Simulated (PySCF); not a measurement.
# Rn (radon, neutral) across methods

[Xe] 4f14 5d10 6s1 6p6 7s1, high-spin 3S determinant (an excited configuration). Calculation: PySCF 2.14, in aug-cc-pwCVTZ-DK3; scalar relativity by spin-free X2C-1e.

| method | E (hartree) | mean ε 6p α (eV) | mean ε 6p β (eV) | mean ε 7s α (eV) | Σ⟨r²⟩ (bohr²) | ⟨S²⟩ |
| --- | --- | --- | --- | --- | --- | --- |
| PBE0 | -23558.76 | -12.896 | -11.725 | -2.396 | 93.63 | 2.001 |
| UHF | -23552.27042 | -16.184 | -13.342 | -3.252 | 95.62 | 2.008 |
| r2SCAN | -23558.94 | -12.018 | -11.098 | -2.025 | 94.00 | 2.002 |
| LDA | -23545.15 | -11.623 | -11.015 | -2.081 | 93.04 | 2.000 |
| PBE | -23559.18 | -11.483 | -10.777 | -1.940 | 93.40 | 2.000 |

Spin-orbit coupling, which splits the p, d and f shells strongly at this Z, is absent. The outer electron is Rydberg-like, and this basis confines it to a smaller radius and binds it less than a complete one would.
